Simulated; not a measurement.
Gas-phase reaction R1 → P1 + P2, each structure at its B3LYP-D3(BJ)/def2-TZVP stationary point, reached from a drawn start (curvature not checked).
R1, F3Y (SMILES [F][Y]([F])[F]) (charge 0, multiplicity 1):
| atom | x (Å) | y (Å) | z (Å) |
|---|---|---|---|
| Y | 0.0005 | -0.0002 | 0.0006 |
| F | 2.0100 | -0.0094 | -0.0092 |
| F | -0.9966 | 1.7444 | -0.0020 |
| F | -1.0139 | -1.7349 | 0.0107 |
P1, F2Y (SMILES [F][Y][F]) (charge 0, multiplicity 2):
```xyz
3

Y      0.004     0.005    -0.695
F      1.682    -0.006     0.356
F     -1.685     0.001     0.338
```
P2: F atom, charge 0, multiplicity 2.

P less R. No zero-point or thermal terms; singlets are restricted closed shells; open shells are unrestricted; no spin–orbit coupling. The spin states of the d-block species are the ones drawn and need not be the lowest.

Frozen-core correlation throughout.

Programs: an electronic-structure code (Gaussian basis) for Hartree–Fock, density functionals and correlated methods. All values are computed, each at the level named. Elements past Kr take the def2 small-core potentials, without spin–orbit coupling.

```
level               reaction energy (kJ/mol)
------------------  ------------------------
HF/def2-QZVPP                          479.7
BLYP/def2-TZVPP                        639.8
revPBE/def2-TZVPP                      631.0
B97M-V/def2-TZVPP                      636.6
B3LYP/def2-TZVPP                       631.2
MP2/def2-QZVPP                         690.5
SCS-MP2/def2-TZVPP                (withheld)
CCSD/def2-QZVPP                   (withheld)
CCSD(T)/def2-QZVPP                (withheld)
```

Task: Fill in the missing entries.

Result: 
- SCS-MP2/def2-TZVPP, reaction energy (kJ/mol): 659.7
- CCSD/def2-QZVPP, reaction energy (kJ/mol): 647.3
- CCSD(T)/def2-QZVPP, reaction energy (kJ/mol): 657.9

The program is a first-principles code.
